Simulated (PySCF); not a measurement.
Radial density of Rn⁵⁶⁺ (radon, charge +56)

UHF, [Ar] 3d10 4s2, closed-shell 1S. Calculation: PySCF 2.14, in an uncontracted even-tempered set (17 s from 8.3 bohr⁻², ratio 2.5; 11 p from 11 bohr⁻², ratio 2.5; 7 d from 19 bohr⁻², ratio 2.5; 4 f from 48 bohr⁻², ratio 2.7; 4 g from 72 bohr⁻², ratio 2.7); no relativity, point nucleus.

```json
{"r (bohr)": "0.000291", "4πr²ρ (e/bohr)": "0.4663"}
{"r (bohr)": "0.000490", "4πr²ρ (e/bohr)": "1.275"}
{"r (bohr)": "0.000825", "4πr²ρ (e/bohr)": "3.406"}
{"r (bohr)": "0.00139", "4πr²ρ (e/bohr)": "8.747"}
{"r (bohr)": "0.00233", "4πr²ρ (e/bohr)": "21.03"}
{"r (bohr)": "0.00392", "4πr²ρ (e/bohr)": "45.30"}
{"r (bohr)": "0.00660", "4πr²ρ (e/bohr)": "81.24"}
{"r (bohr)": "0.0111", "4πr²ρ (e/bohr)": "109.1"}
{"r (bohr)": "0.0187", "4πr²ρ (e/bohr)": "104.0"}
{"r (bohr)": "0.0314", "4πr²ρ (e/bohr)": "112.6"}
{"r (bohr)": "0.0528", "4πr²ρ (e/bohr)": "153.5"}
{"r (bohr)": "0.0889", "4πr²ρ (e/bohr)": "120.3"}
{"r (bohr)": "0.149", "4πr²ρ (e/bohr)": "130.8"}
{"r (bohr)": "0.251", "4πr²ρ (e/bohr)": "36.30"}
{"r (bohr)": "0.423", "4πr²ρ (e/bohr)": "6.574"}
{"r (bohr)": "0.711", "4πr²ρ (e/bohr)": "0.09828"}
```

A non-relativistic calculation at this Z misses sizeable relativistic shifts. Spin-orbit coupling, which splits the p, d and f shells strongly at this Z, is absent.
